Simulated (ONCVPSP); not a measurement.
Plane-wave convergence, ONCV potential for Pa

Pa, optimised norm-conserving Vanderbilt (ONCV), made with ONCVPSP 4.0.1 (LDA (Perdew-Zunger), fully relativistic). Core [Xe] 4f14 5d10, reference 5f2 6s2 6p6 6d1 7s2. Waves: 6s+7s: rc 2.50 bohr, ncon 4, nbas 8, qcut 5.8 1/bohr, 2 projectors; 6p: rc 2.10 bohr, ncon 3, nbas 7, qcut 3.2 1/bohr, 2 projectors, debl 1.9 Ha; 6d: rc 3.55 bohr, ncon 4, nbas 8, qcut 4.3 1/bohr, 1 projector; 5f: rc 2.10 bohr, ncon 4, nbas 9, qcut 9.5 1/bohr, 1 projector. Local part: polynomial inside 1.90 bohr (lpopt 5, dvloc0 0 Ha). Core correction: Teter function, fcfact 3.4, rcfact 1.15.

Open shells are filled in proportion to 2j + 1.

**Question.** For each optimised wave give the share of its norm inside rc, the residual kinetic energy above qcut (Ha) and the cutoffs (Ha) for errors of 10, 1, 0.1 and 0.01 mHa per electron.

**Answer.**

```json
{"wave": "6s", "norm inside rc": "0.965", "residual KE": "6.1e-08", "10 mHa": "7.6", "1 mHa": "10.2", "0.1 mHa": "12.2", "0.01 mHa": "13.8"}
{"wave": "7s", "norm inside rc": "0.091", "residual KE": "1.2e-07", "10 mHa": "6.3", "1 mHa": "9.6", "0.1 mHa": "12.0", "0.01 mHa": "13.8"}
{"wave": "6p j=3/2", "norm inside rc": "0.643", "residual KE": "3.7e-03", "10 mHa": "3.1", "1 mHa": "22.7", "0.1 mHa": "48.1", "0.01 mHa": "95.0"}
{"wave": "p projector 2 j=3/2", "norm inside rc": "0.087", "residual KE": "5.4e-03", "10 mHa": "4.0", "1 mHa": "11.7", "0.1 mHa": "31.6", "0.01 mHa": "44.7"}
{"wave": "6p j=1/2", "norm inside rc": "0.788", "residual KE": "1.3e-03", "10 mHa": "4.0", "1 mHa": "5.9", "0.1 mHa": "35.1", "0.01 mHa": "68.2"}
{"wave": "p projector 2 j=1/2", "norm inside rc": "0.088", "residual KE": "2.7e-03", "10 mHa": "4.3", "1 mHa": "9.3", "0.1 mHa": "38.7", "0.01 mHa": "50.8"}
{"wave": "6d j=5/2", "norm inside rc": "0.619", "residual KE": "5.4e-09", "10 mHa": "3.1", "1 mHa": "4.5", "0.1 mHa": "5.6", "0.01 mHa": "6.6"}
{"wave": "6d j=3/2", "norm inside rc": "0.675", "residual KE": "1.8e-08", "10 mHa": "3.4", "1 mHa": "4.8", "0.1 mHa": "6.1", "0.01 mHa": "7.0"}
{"wave": "5f j=7/2", "norm inside rc": "0.774", "residual KE": "2.9e-07", "10 mHa": "25.2", "1 mHa": "30.3", "0.1 mHa": "34.5", "0.01 mHa": "37.9"}
{"wave": "5f j=5/2", "norm inside rc": "0.798", "residual KE": "9.5e-08", "10 mHa": "25.6", "1 mHa": "30.8", "0.1 mHa": "35.0", "0.01 mHa": "38.3"}
```

The occupied waves need 31 Ha and 48 Ha for 1 and 0.1 mHa. Note: no bound ghost flagged; GHOST(+) flagged for s at 72.0 eV, p3/2 at 120.0 eV. 1 of 4 tests not solved or not reliable.

Timing: the ONCVPSP run behind this took 9.1 s of wall time on one thread (processor not recorded).
